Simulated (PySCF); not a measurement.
Isomers of C6H14O2 and their computed core-level spectra.

Method: delta-SCF UKS SCAN, pcX-2 on the ionised atom, pcseg-1 elsewhere, spin-free X2C (PySCF 2.14.0). Geometries: PBE0-D3(BJ)/def2-SVP; isolated species, one conformer each.

Line lists (1s up to Mg, 2p3/2 beyond; areas count atoms within a level, one atom standing for each set equivalent by bonding):
1. C 1s: 290.25 (area 1), 290.38 (area 1), 290.71 (area 1), 290.77 (area 1), 291.65 (area 1), 292.30 (area 1) eV; O 1s: 537.55 (area 1), 538.78 (area 1) eV
2. C 1s: 290.59 (area 2), 290.66 (area 2), 292.08 (area 2) eV; O 1s: 538.72 eV
3. C 1s: 290.57 (area 1), 290.71 (area 1), 290.76 (area 1), 292.05 (area 1), 292.06 (area 1), 292.07 (area 1) eV; O 1s: 538.39 (area 1), 538.42 (area 1) eV

Structures:
A. hexylene glycol, `C[C@H](O)CC(C)(C)O`
B. 2-butoxyethanol, `CCCCOCCO`
C. 1,6-hexanediol, `OCCCCCCO`

**Question.** Match each list to its structure.

**Answer.** 
- 1 = A: another candidate has the same counts of sites, so positions decide. C 1s: 290.25 methyl carbon, 290.38 chain CH2 carbon, 290.71 methyl carbon, 290.77 methyl carbon, 291.65 carbinol carbon (C–OH), 292.30 carbinol carbon (C–OH); O 1s: 537.55 alcohol oxygen, 538.78 alcohol oxygen.
- 2 = C: no other candidate has these counts of sites. C 1s: 290.59 chain CH2 carbon (×2), 290.66 chain CH2 carbon (×2), 292.08 carbinol carbon (C–OH) (×2); O 1s: 538.72 alcohol oxygen (×2).
- 3 = B: another candidate has the same counts of sites, so positions decide. C 1s: 290.57 chain CH2 carbon, 290.71 methyl carbon, 290.76 chain CH2 carbon, 292.05 sp3 carbon bound to oxygen, 292.06 sp3 carbon bound to oxygen, 292.07 carbinol carbon (C–OH); O 1s: 538.39 ether oxygen, 538.42 alcohol oxygen.

Time and hardware: 3 timed runs behind this (inputs of 22 atoms) took 2.1 to 3.3 min of wall time each, on one thread (processor not recorded).
